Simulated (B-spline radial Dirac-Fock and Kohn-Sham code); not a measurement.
## L3 emission of Fm

System: atomic fermium, [Rn] 5f10 6d2 7s2 (not the ground configuration).

These are calculated numbers from a radial B-spline solver; the model is independent-particle radiative and Coulomb Auger rates from relativistic LDA hole-state orbitals, with Dirac-Fock energies.

| line | multipole | energy (eV) | width (meV) | share (%) |
| --- | --- | --- | --- | --- |
| L3-M1 | E1 | 13650.8 | 269 | 5.09 |
| L3-M2 | E2 | 14080.5 | 3.59 | 0.0680 |
| L3-M3 | E2 | 15450.5 | 3.32 | 0.0628 |
| L3-M4 | E1 | 16111.1 | 396 | 7.51 |
| L3-M5 | E1 | 16371.4 | 3480 | 65.8 |
| L3-N1 | E1 | 18907.0 | 69.8 | 1.32 |
| L3-N4 | E1 | 19794.3 | 82.0 | 1.55 |
| L3-N5 | E1 | 19860.9 | 761 | 14.4 |
| L3-N6 | E2 | 20274.6 | 1.45 | 0.0274 |
| L3-N7 | E2 | 20292.5 | 7.91 | 0.150 |
| L3-O1 | E1 | 20408.9 | 19.2 | 0.364 |
| L3-O4 | E1 | 20713.6 | 17.6 | 0.334 |
| L3-O5 | E1 | 20728.0 | 164 | 3.10 |
| L3-P1 | E1 | 20806.7 | 4.06 | 0.0768 |
| L3-P5 | E1 | 20878.5 | 2.49 | 0.0471 |

The listed lines hold 99.9 % of the radiative rate. The radiative width is 5.28 eV in the length form and 5.36 eV in the velocity form; the two differ because the transition energies are not eigenvalue differences of the potential that gave the orbitals.
